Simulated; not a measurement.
Species: the francium ion Fr17+. Configuration: [Xe] 4f14 5d2. Method: Dirac Kohn-Sham, BLYP, spin-unpolarised, spherical densities, finite nucleus; open shells fill j = l - 1/2 first; Fermi nuclear charge, rms radius 5.6951 fm; computed with a radial shooting solver on a logarithmic mesh with Libxc functionals.

Radial electron density D(r) = 4 pi r^2 rho(r):

| r (bohr) | D(r) (e/bohr) |
|---|---|
| 0.0009887 | 16.83 |
| 0.001298 | 24.34 |
| 0.001703 | 34.58 |
| 0.002236 | 48.02 |
| 0.002911 | 64.21 |
| 0.003821 | 83.47 |
| 0.005016 | 103.4 |
| 0.006531 | 120.0 |
| 0.008573 | 130.0 |
| 0.01125 | 129.9 |
| 0.01477 | 121.8 |
| 0.01923 | 115.6 |
| 0.02525 | 123.6 |
| 0.03314 | 147.2 |
| 0.04315 | 165.2 |
| 0.05664 | 155.7 |
| 0.07434 | 133.7 |
| 0.09758 | 141.0 |
| 0.1271 | 158.6 |
| 0.1668 | 130.6 |
| 0.2189 | 94.52 |
| 0.285 | 105.3 |
| 0.3741 | 99.84 |
| 0.4911 | 56.94 |
| 0.6446 | 31.13 |
| 0.8394 | 19.27 |
| 1.102 | 6.739 |
| 1.446 | 0.9431 |
| 1.883 | 0.04917 |
| 2.472 | 0.0005782 |

D(r) has 4 maxima, at r = 0.00974, 0.0456, 0.127, 0.319 bohr, and minima at 0.0195, 0.0805, 0.230 bohr, inside which lie 2.05, 10.93, 30.26 electrons.

Cost: the run behind this took 0.2 s of wall time on one thread (processor not recorded).
